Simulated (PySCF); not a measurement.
Cartesian coordinates in Å; atom numbers follow the order of the lines, from 1:
```xyz
25

Cu   -1.455   -0.467    0.065
O     0.617   -0.485    0.008
C     1.255    0.607   -0.004
C     2.761    0.485   -0.044
C     0.698    1.898    0.021
C    -0.672    2.255    0.061
C    -0.995    3.730    0.060
N    -1.681    1.409    0.088
H     3.277    1.453   -0.081
H     3.102   -0.070    0.844
H     3.051   -0.114   -0.922
H     1.404    2.729    0.005
H    -0.096    4.356    0.128
H    -1.656    3.978    0.905
H    -1.531    3.998   -0.866
H    -2.576    1.890    0.112
S    -1.745   -2.689    0.022
C    -0.569   -3.121    1.331
C    -0.703   -3.027   -1.421
H     0.332   -2.502    1.218
H    -0.335   -4.194    1.284
H    -1.057   -2.898    2.290
H     0.211   -2.419   -1.350
H    -0.471   -4.101   -1.472
H    -1.277   -2.736   -2.311
```

PySCF 2.14 calculation with σ from GIAO-B3LYP/pcSseg-1 (pcSseg-2 on Cu) and coordinates at the PBE0-D3(BJ)/def2-SVP level; non-relativistic Hamiltonian, isolated molecule, fast rotation and ring inversion assumed for equivalent nuclei, one computed conformer.

Referencing at the same level of theory: $^{13}$C (179.24 ppm) and $^{1}$H (31.38 ppm) vs TMS; $^{17}$O (334.04 ppm) vs H2O; $^{15}$N (263.54 ppm) against NH3; $^{33}$S (485.41 ppm) vs CS2.

```tsv
atoms	nucleus	count	δ (ppm)
C5	$^{13}$C	1	?
S17	$^{33}$S	1	-80
C3	$^{13}$C	1	191.3
H13/H14/H15	$^{1}$H	3	?
H12	$^{1}$H	1	4.77
H9/H10/H11	$^{1}$H	3	1.83
H16	$^{1}$H	1	5.86
O2	$^{17}$O	1	370.7
C7	$^{13}$C	1	29.0
N8	$^{15}$N	1	?
C18/C19	$^{13}$C	2	?
C4	$^{13}$C	1	30.1
C6	$^{13}$C	1	174.8
H20/H21/H22/H23/H24/H25	$^{1}$H	6	2.50
```

Q: Estimate the values marked ?.

A: 
- C5: 98.9 ppm, carbon bonded to 2 C, H
- C18/C19: 25.8 ppm, carbon bonded to S, 3 H
- H13/H14/H15: 1.77 ppm, hydrogen on a carbon bonded to C
- N8: 186.4 ppm, nitrogen bonded to C, Cu, H

OH/NH shifts are gas-phase values; hydrogen bonding in solution moves them, usually downfield. Shifts are as computed, not scaled to solution data. Of 1211 compounds with measured shifts, 218 miss one by over three times the rms of a fit or turn the order of signals round; such compounds aren't used in these exercises. The averaged H atoms aren't alike in the static structure (σ from 28 to 29 ppm); the average presumes fast exchange among these sites. Unscaled 17O shifts of doubly bonded oxygen tend to come out too high, by tens of ppm or more. Experimental scales use liquid or dissolved standards, which lie at an offset from isolated NH3 (liquid NH3: subtract about 20 ppm) and H2O (liquid H2O: subtract about 36 ppm). Unscaled 15N shifts of sp2 nitrogen come out 20 to 40 ppm too high even then.

Timing: the B3LYP/pcSseg-1 Cu:pcSseg-2 NMR shielding run behind this (25 atoms in its input) took 38 s (wall time) on 2 threads of AMD EPYC 9R45, with a peak memory of 2.5 GiB. The host was shared with other jobs, which can slow a run.
